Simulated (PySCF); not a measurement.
Two-component Hartree-Fock for At⁷³⁺ (astatine, charge +73)

Start: [Ne] 3s2. Calculated with PySCF 2.14 in an uncontracted even-tempered set (17 s from 28 bohr⁻², ratio 2.4; 14 p from 36 bohr⁻², ratio 2.4; 4 d from 120 bohr⁻², ratio 2.6; 4 f from 170 bohr⁻², ratio 2.6): generalised Hartree-Fock with the X2C-1e Hamiltonian and a Gaussian nucleus; one run each with spin-orbit coupling (SO) switched off, then screened by Boettger's factors.

```
spinor shell  electrons  ε, spin-free (eV)  ε, screened SO (eV)  weight of nominal j (screened SO)  rms radius, screened SO (bohr)
       1s1/2          2          -103202.0            -103166.5                              1.000                          0.0172
       2s1/2          2           -24144.8             -24135.9                              1.000                          0.0684
       2p1/2          2           -21562.6             -23513.5                              1.000                          0.0576
       3s1/2          2            -9846.0              -9844.5                              1.000                           0.164
```

Q: Where does 2p3/2 lie, and what is the 2p spin-orbit splitting (screened SO)?

A: At -20835.5 eV, 2677.9 eV above 2p1/2.

| quantity | spin-free | screened SO |
| --- | --- | --- |
| E (hartree) | -15810.03187 | -15847.93832 |
| M_J | 0 | 0 |
| ⟨J²⟩ | 0.000 | 0.000 |
| ⟨L²⟩ | 0.000 | 0.065 |
| ⟨S²⟩ | 0.000 | 0.065 |

Breit and QED terms are absent; they matter most for the inner s and p1/2 levels.

Densities and radii are taken from the X2C orbitals without a picture-change correction, which distorts them close to the nucleus.

Without spin-orbit coupling the j labels of p, d and f shells carry no meaning; the spin-free column gives the mean over the occupied spinors of each nl shell.
